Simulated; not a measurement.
A made-up structure of CH₄B₂O, singlet:

B1  (-0.164, 1.065, -0.257)
C2  (-0.436, -0.347, -0.227)
B3  (0.779, -0.140, 0.516)
O4  (-1.323, -1.237, -0.664)
H5  (-0.016, -1.320, -0.186)
H6  (0.948, 1.156, 0.437)
H7  (1.690, -0.552, 1.154)
H8  (-1.063, -2.116, -0.373)
(Å)

It is relaxed with PBE-D4/def2-SVP and then PBE0-D4/def2-TZVP. Atoms count as bonded within 1.22 times the sum of their covalent radii (H–H: 0.88 Å). The end point is not checked to be a true minimum.

(1) Does its bonding change? (Judge from chemistry; the calculation decides.)

Results:

(1) Computed: Yes. Formed: B1–H7, B3–H5; broken: C2–H5, B3–H6.

Where it ends: The first stage lowers the energy by 5.47 eV in 19 steps. It ends as CH₄B₂O ([OH][C]1[BH]2[H][BH]21):
```
8
angstrom
B 0.3489 0.6255 0.1521
C -0.4727 -0.4875 -0.2408
B 0.6748 -1.0335 0.4346
O -1.6167 -0.7566 -0.8648
H 1.3008 -1.9555 0.8407
H 0.5737 1.7876 0.2079
H 1.3584 0.0375 0.7526
H -1.7530 -1.7088 -0.8837
```

Labels in which every atom is bracketed show which atoms are joined, not bond orders.

For scale, one of the runs: PBE0-D4/def2-TZVP relaxation, 148 basis functions, launched by `dft run in.yaml --threads 2 --pin off --events-out ev --progress --plain --max-ram 4352MiB`. Hardware: 2 CPU threads of an Intel Xeon Platinum 8259CL, shared host. Wall time about 17 s.
